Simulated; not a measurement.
A set of 12 reactions (redistribution), with CCSD(T)/CBS values in kJ/mol:

| reaction | ΔE |
| --- | --- |
| `C=[N][GeH]1[CH2][O]1` + `FB(F)[SiH3]` → `[SiH3][GeH]1[CH2][O]1` + `C=NB(F)F` | -103.3 |
| `[AlH2][SiH2]CS[SiH3]` + `C#C[SiH2]N` → `C#C[SiH2][AlH2]` + `N[SiH2]CS[SiH3]` | 38.8 |
| `F[SiH2][SiH2]S` + `FCO[SiH2][SiH3]` → `[SiH3][SiH2]O[SiH2]S` + `FC[SiH2]F` | -158.0 |
| `OB[O][SnH3]` + `F[Si](F)(Cl)[SiH2]Cl` → `OB[Si](F)(F)Cl` + `Cl[SiH2][O][SnH3]` | 30.2 |
| `C[Si](O)(S)BF` + `[F][AlH2]` → `C[Si](O)([AlH2])S` + `FBF` | -4.9 |
| `O[Si](O)(O)O` + `CBO[SiH2]F` → `O[Si](O)(O)O[SiH2]F` + `CBO` | -23.0 |
| `CO[SiH2][SiH3]` + `C[Se][AsH2]` → `CO[SiH2][Se]C` + `[SiH3][AsH2]` | -73.1 |
| `[Cl][GeH2][GeH3]` + `BC(C)(F)Cl` → `[Cl][GeH2][GeH2][Cl]` + `BC(C)F` | -92.6 |
| `C[NH][Al]([CH3])[F]` + `CSB(C)C` → `C[S][Al]([CH3])[F]` + `CNB(C)C` | -55.9 |
| `C[Si](O)(S)BF` + `C[SiH3]` → `C[SiH](O)S` + `FBC[SiH3]` | -56.0 |
| `[CH3][AlH][N]=C=O` + `BC(=C)C` → `C=[C](C)[AlH][CH3]` + `BN=C=O` | 63.4 |
| `[NH2][Al]([OH])[F]` + `CN[SiH]([SiH3])Cl` → `C[NH][Al]([NH2])[OH]` + `F[SiH]([SiH3])Cl` | 35.5 |

Gas-phase electronic energies from the program, PBE0-D4/def2-TZVP geometries. CCSD(T)/CBS is the MP2 limit (def2-TZVPP, def2-QZVPP) plus CCSD(T) − MP2 in def2-TZVPP, frozen cores. This one scheme is used for every species. Functionals use def2-TZVPP. B3LYP here is the variant with VWN-RPA as its local correlation; programs differ in this. def2 core potentials past Kr. For As, Ge, Se, Sn outer-core shells are correlated without core-valence functions, which leaves a few kJ/mol of doubt a bond. Scalar relativity is left out up to krypton. One conformer a species, not always the lowest. Close contacts that the SMILES don't draw, and that count in the energies: S···Al 2.52 Å in `[AlH2][SiH2]CS[SiH3]`; S···Al 2.50 Å in `C[Si](O)([AlH2])S`; Cl···B 2.08 Å in `BC(C)(F)Cl`.

Give the mean, mean absolute and largest difference (level minus CCSD(T)/CBS, kJ/mol) for: r2SCAN-D4, PBE0-D4, B3LYP-D4, ωB97X-V, ωB97M-V, B2PLYP, B3LYP, HF/def2-TZVPP, MP2/def2-TZVPP, SCS-MP2/def2-TZVPP, HF/def2-QZVPP, SCS-MP2/def2-QZVPP, MP2/CBS(def2), CCSD/CBS(def2). (An estimate is asked.)

The program gave:
```tsv
level	mean	mean absolute	largest
r2SCAN-D4	1.0	6.4	15.7
PBE0-D4	1.4	8.1	19.6
B3LYP-D4	0.0	4.2	10.2
ωB97X-V	1.1	2.9	10.4
ωB97M-V	-1.1	2.3	-7.0
B2PLYP	-0.5	2.5	7.4
B3LYP	-0.6	5.6	14.8
HF/def2-TZVPP	-5.5	11.7	-44.8
MP2/def2-TZVPP	-0.8	2.6	-6.5
SCS-MP2/def2-TZVPP	-1.0	3.2	-7.3
HF/def2-QZVPP	-5.7	12.4	-45.1
SCS-MP2/def2-QZVPP	-1.4	3.8	-9.2
MP2/CBS(def2)	-1.4	3.5	-11.0
CCSD/CBS(def2)	-1.3	2.8	-10.5
```

The largest T1 diagnostic in the set is 0.017, for `BN=C=O` (customary mark 0.02).

CCSD(T)/CBS is a level of theory with its own doubt, and the functionals carry their triple-zeta basis error, so these figures describe this set and don't rank the functionals.

Wall times of runs on species here (4 to 15 atoms): PBE0-D4/def2-TZVPP single point (47 runs), 0.3 to 20 s each on 2 to 4 threads, plus one NVIDIA H100 GPU for 4 of the runs; r2SCAN-D4/def2-TZVPP single point (47 runs), 0.75 to 14 s each on 2 to 4 threads, plus one NVIDIA H100 GPU for 4 of the runs; B97M-V/def2-TZVPP single point (34 runs), 0.9 to 23 s each on 2 to 4 threads, plus one NVIDIA H100 GPU for one of the runs; MP2/def2-QZVPP single point (43 runs), 3.4 to 49 s each on 2 to 4 threads, plus one NVIDIA H100 GPU for 4 of the runs; CCSD(T)/def2-QZVPP single point (3 runs), 4.2 to 46 s each on 2 to 4 threads, plus one NVIDIA H100 GPU for one of the runs; PBE0-D4/def2-TZVP vibrational analysis (33 runs), 3 s to 6.6 min each on 2 to 4 threads. They ran on various AMD EPYC, Arm Neoverse and Intel Xeon processors (where recorded). Some hosts and some GPUs were shared, so the times are rough. The program was a development build.
